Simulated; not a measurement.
The gradient vanishes at this geometry of H6S2Si2 (drawn as [SiH3]SS[SiH3]) (point group C2h).

```xyz
10

Si     1.8472     0.2692     1.6572
S      0.4016     0.9399     0.2328
S     -0.4043    -0.9397    -0.2299
Si    -1.8468    -0.2693    -1.6576
H      2.5187     1.5185     2.0926
H      2.8164    -0.6614     1.0279
H      1.1864    -0.4039     2.8026
H     -1.1837     0.3996    -2.8040
H     -2.8143     0.6651    -1.0311
H     -2.5210    -1.5180    -2.0905
```
Charge 0, spin multiplicity 1.

Problem. A frequency calculation with PBE0/def2-TZVP, restricted follows. What does it show?

Solution. First-order saddle, 51i cm⁻¹. Modes (cm⁻¹): 51i, 97, 124, 144, 150, 469, 505, 534, 600, 607, 614, 656, 892, 913, 916, 917, 955, 956, 2231, 2232, 2241, 2242, 2250, 2250. The lowest imaginary mode moves mainly H8, H7, H6, H9, S3. Stepping along it and relaxing lowers the energy by 15.55 kJ/mol: the bonds are kept (that point against this one: another conformation, Si–S–S–Si torsions 98° against 180°), and the point group is then C2 (minimum).
